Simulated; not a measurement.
All-electron atom: Bh III in [Rn] 5f12 6d6 7s1 (not the ground configuration).

Method: Dirac Kohn-Sham, BLYP, spin-unpolarised, spherical densities, point nucleus; open shells fill j = l - 1/2 first; computed with a radial shooting solver on a logarithmic mesh with Libxc functionals.

Energy parts (Ry):
part                        energy
total                  -83767.1076
kinetic                115782.3905
electron-nucleus      -228316.3862
Hartree                 30052.1079
exchange-correlation    -1285.2197

Orbitals (lengths in bohr, moments of r in powers of bohr; <r^-3> diverges for s and p1/2; r(max) is where P^2 peaks):
1s1/2: occ. 2; eigenvalue (Ry) -12510.31; <r^4> 8.183e-08; r(max) 0.005883
2s1/2: occ. 2; eigenvalue (Ry) -2488.292; <r^4> 0.00001016; r(max) 0.03760
2p1/2: occ. 2; eigenvalue (Ry) -2407.423; <r^4> 5.510e-06; r(max) 0.02535
2p3/2: occ. 4; eigenvalue (Ry) -1788.417; <r^4> 0.00001446; <r^-3> 62080; r(max) 0.03652
3s1/2: occ. 2; eigenvalue (Ry) -659.0647; <r^4> 0.0003646; r(max) 0.1077
3p1/2: occ. 2; eigenvalue (Ry) -623.0257; <r^4> 0.0003007; r(max) 0.09868
3p3/2: occ. 4; eigenvalue (Ry) -474.8602; <r^4> 0.0006035; <r^-3> 16500; r(max) 0.1205
3d3/2: occ. 4; eigenvalue (Ry) -422.7502; <r^4> 0.0003670; <r^-3> 2979; r(max) 0.09142
3d5/2: occ. 6; eigenvalue (Ry) -396.1320; <r^4> 0.0004403; <r^-3> 2062; r(max) 0.09686
4s1/2: occ. 2; eigenvalue (Ry) -184.6140; <r^4> 0.006941; r(max) 0.2386
4p1/2: occ. 2; eigenvalue (Ry) -167.8425; <r^4> 0.006826; r(max) 0.2336
4p3/2: occ. 4; eigenvalue (Ry) -126.4083; <r^4> 0.01250; <r^-3> 4726; r(max) 0.2740
4d3/2: occ. 4; eigenvalue (Ry) -101.4383; <r^4> 0.01207; <r^-3> 827.2; r(max) 0.2601
4d5/2: occ. 6; eigenvalue (Ry) -94.46639; <r^4> 0.01403; <r^-3> 553.4; r(max) 0.2707
4f5/2: occ. 6; eigenvalue (Ry) -61.61403; <r^4> 0.01202; <r^-3> 148.1; r(max) 0.2229
4f7/2: occ. 8; eigenvalue (Ry) -59.60359; <r^4> 0.01290; <r^-3> 135.3; r(max) 0.2275
5s1/2: occ. 2; eigenvalue (Ry) -47.10184; <r^4> 0.1048; r(max) 0.4789
5p1/2: occ. 2; eigenvalue (Ry) -39.93460; <r^4> 0.1177; r(max) 0.4862
5p3/2: occ. 4; eigenvalue (Ry) -28.48191; <r^4> 0.2157; <r^-3> 1300; r(max) 0.5635
5d3/2: occ. 4; eigenvalue (Ry) -18.34480; <r^4> 0.2999; <r^-3> 202.2; r(max) 0.5871
5d5/2: occ. 6; eigenvalue (Ry) -16.67944; <r^4> 0.3527; <r^-3> 132.5; r(max) 0.6097
6s1/2: occ. 2; eigenvalue (Ry) -9.12553; <r^4> 2.000; r(max) 0.9653
6p1/2: occ. 2; eigenvalue (Ry) -6.71228; <r^4> 2.832; r(max) 1.025
5f5/2: occ. 6; eigenvalue (Ry) -4.97547; <r^4> 0.9571; <r^-3> 24.38; r(max) 0.6739
5f7/2: occ. 6; eigenvalue (Ry) -4.65661; <r^4> 1.061; <r^-3> 21.84; r(max) 0.6871
6p3/2: occ. 4; eigenvalue (Ry) -4.49283; <r^4> 6.145; <r^-3> 235.6; r(max) 1.219
6d3/2: occ. 4; eigenvalue (Ry) -1.85625; <r^4> 22.63; <r^-3> 21.94; r(max) 1.501
7s1/2: occ. 1; eigenvalue (Ry) -1.75480; <r^4> 70.95; r(max) 2.236
6d5/2: occ. 2; eigenvalue (Ry) -1.68241; <r^4> 29.05; <r^-3> 13.50; r(max) 1.586

The highest occupied level is 6d5/2 at -22.890 eV. Summed over all electrons, <r^2> = 63.31 bohr^2, which gives a Langevin (diamagnetic) susceptibility term of -50.1 x 10^-6 cm^3/mol. The density falls to 0.001 e/bohr^3 at r = 3.99 bohr.

Cost: the calculation behind this took 0.24 s of wall time on one thread (processor not recorded).
